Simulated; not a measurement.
Q: The mean radii <r> (bohr) of the occupied orbitals of an atom or ion are listed with their occupations. All-electron calculation, Dirac Kohn-Sham, PBE, spin-unpolarised, spherical densities, point nucleus. Program: a radial shooting solver on a logarithmic mesh with Libxc functionals.

orbital  occ.      <r>
1s1/2       2  0.01503
2s1/2       2  0.06234
2p1/2       2  0.05088
2p3/2       4  0.06025
3s1/2       2   0.1592
3p1/2       2   0.1498
3p3/2       4   0.1654
3d3/2       4   0.1427
3d5/2       6   0.1474
5p1/2       1   0.5169

Name the element and its charge. Open shells, if any, fill j = l - 1/2 first.

A: Z = 86, radon, charge +57: Rn57+ in [Ar] 3d10 5p1. The 1s radius gives Z: for a bare nucleus <r> = (2 gamma + 1)/(2Z) with gamma = sqrt(1 - (Z/c)^2), 0.01487 bohr for Z = 86, and screening makes it slightly larger (0.01503 here). The occupations add up to 29, and the charge is Z minus that.

Timing: the run behind this needed 0.09 s (wall time) on one thread (processor not recorded).
